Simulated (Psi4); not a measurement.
Input for Psi4:
```
memory 2 GB

molecule mol {
0 1
C    -0.000000    0.000000   -0.000000
C    -0.001824    0.757121    1.269519
C    -0.007241   -0.756922    1.269619
C     0.761549   -0.002808   -1.266866
C    -0.752484    0.002609   -1.272272
H    -0.905655    1.269773    1.566496
H     0.903510    1.263300    1.572955
H    -0.914718   -1.263053    1.566662
H     0.894447   -1.269526    1.573121
H     1.268772   -0.909242   -1.565228
H     1.275246    0.899934   -1.565346
H    -1.264037   -0.900181   -1.574270
H    -1.257564    0.908996   -1.574389
}

set {
  basis def2-tzvp
  reference rks
}

energy('b3lyp')
print_variables()
```

Task: Give the number of basis functions at the level B3LYP/def2-TZVP in Psi4 1.11.

Result: 203

Task: Give the dipole moment at the level B3LYP/def2-TZVP.

Result: 0.00 D

Task: Predict the nuclear repulsion energy from B3LYP/def2-TZVP.

Result: 171.0240 Eh

Task: Give the total energy at the level B3LYP/def2-TZVP.

Result: -195.3465 Eh

Task: Roughly what does it cost on one core?

Result: around 40 core-seconds (rough).
